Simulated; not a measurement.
Intended: C2H5Be, doublet, geometry from GFN2-xTB (such geometries of metal compounds can be far from the true shape) (the spin is typed, not shown lowest), HF/def2-SV(P).

The program was given this input:
Input:
```yaml
crystal:
  periodic: [false, false, false]
  atoms:
    - {symbol: Be, position_ang: [0.85933721, 1.27233885, 0.93275173]}
    - {symbol: C, position_ang: [0.56076306, -0.25055913, 0.14233222]}
    - {symbol: C, position_ang: [-0.84351395, -0.22250351, -0.47271933]}
    - {symbol: H, position_ang: [0.61020702, -1.11881560, 0.80905596]}
    - {symbol: H, position_ang: [1.26725386, -0.48404437, -0.66214894]}
    - {symbol: H, position_ang: [-0.93756064, 0.57963184, -1.20497189]}
    - {symbol: H, position_ang: [-1.60561787, -0.06577650, 0.29088656]}
    - {symbol: H, position_ang: [-1.07512588, -1.16197497, -0.98150594]}
basis:
  gaussian:
    orbitals: def2-SV_P_.json
hamiltonian:
  xc: hf
magnetization: {spin_polarized: true, initial_magnetization: 2}
```
The basis file holds def2-SV(P) in the JSON format of the Basis Set Exchange.

Output, abridged:

```
Error: a molecule whose nuclei and cores have a total charge of 21 cannot have a net charge of 0 together with 2 unpaired electrons
```

Q: What went wrong, and how is it mended?

A: initial_magnetization was given the multiplicity, not the unpaired electrons. The program stops before any SCF cycle: `Error: a molecule whose nuclei and cores have a total charge of 21 cannot have a net charge of 0 together with 2 unpaired electrons`. Mend: 1.
```diff
   xc: hf
-magnetization: {spin_polarized: true, initial_magnetization: 2}
+magnetization: {spin_polarized: true, initial_magnetization: 1}
```
The mended run converges to -93.13992 Eh.
